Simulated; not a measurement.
Reactions of `O=C=[N][Al]([F])[Cl]`.

Computed with an electronic-structure code on PBE0-D4/def2-TZVP structures; ΔE is electronic, products minus reactants. CCSD(T)/CBS is the MP2 limit (def2-TZVPP, def2-QZVPP) plus CCSD(T) − MP2 in def2-TZVPP, frozen cores. This one scheme is used for every species. Functionals use def2-TZVPP. For Br outer-core shells are correlated without core-valence functions, which leaves a few kJ/mol of doubt a bond. Scalar relativity is left out up to krypton. One conformer a species, not always the lowest.

```
                                                                            reaction  MP2/CBS(def2) (eV)  LDA (SPW92) (eV)
                        `O=C=[N][Al]([F])[Cl]` + HCl → `O=C=[N][Al]([Cl])[Cl]` + H–F                0.16              0.21
                              `O=C=[N][Al]([F])[Cl]` + H₂ → `O=C=[N][AlH][Cl]` + H–F                1.66              1.50
     `O=C=[N][Al]([F])[Cl]` + trimethylsilane → `C[Si](C)(C)[Al]([F])[Cl]` + `N=C=O`                1.45              1.11
                          `O=C=[N][Al]([F])[Cl]` + H–F → `O=C=[N][Al]([F])[F]` + HCl               -0.17             -0.20
           `O=C=[N][Al]([F])[Cl]` + `OB(Cl)CF` → `O=C=[N][Al]([F])[F]` + `OB(Cl)CCl`               -0.90             -0.74
                        `O=C=[N][Al]([F])[Cl]` + H₂O → `[OH][Al]([F])[Cl]` + `N=C=O`                0.07             -0.04
                       `O=C=[N][Al]([F])[Cl]` + NH₃ → `[NH2][Al]([F])[Cl]` + `N=C=O`                0.47              0.33
                        `O=C=[N][Al]([F])[Cl]` + HBr → `[F][Al]([Cl])[Br]` + `N=C=O`               -0.20             -0.20
`O=C=[N][Al]([F])[Cl]` + orthosilicic acid → `O[Si](O)(O)[O][Al]([F])[Cl]` + `N=C=O`               -0.17             -0.16
                               `O=C=[N][Al]([F])[Cl]` + H₂ → `O=C=[N][AlH][F]` + HCl                1.48              1.28
```

Give the CCSD(T)/CBS values in the same order. (An estimate is asked.)

The calculation gave: 0.20, 1.61, 1.38, -0.20, -0.81, 0.07, 0.45, -0.18, -0.19, 1.39 eV.

Largest T1 diagnostic: 0.018, for `N=C=O`.

Wall-clock times of runs on species here (2 to 16 atoms): PBE0-D4/def2-TZVPP single point (21 runs), 0.05 to 15 s each on 2 to 4 threads, plus one NVIDIA H100 GPU for one of the runs; PBE0-D4/def2-TZVP vibrational analysis (21 runs), 0.15 s to 4.1 min each on 2 to 4 threads, plus one NVIDIA H100 GPU for 2 of the runs. They ran on various AMD EPYC and Arm Neoverse processors (where recorded). Some hosts and some GPUs were shared with other jobs. The program was a development build.
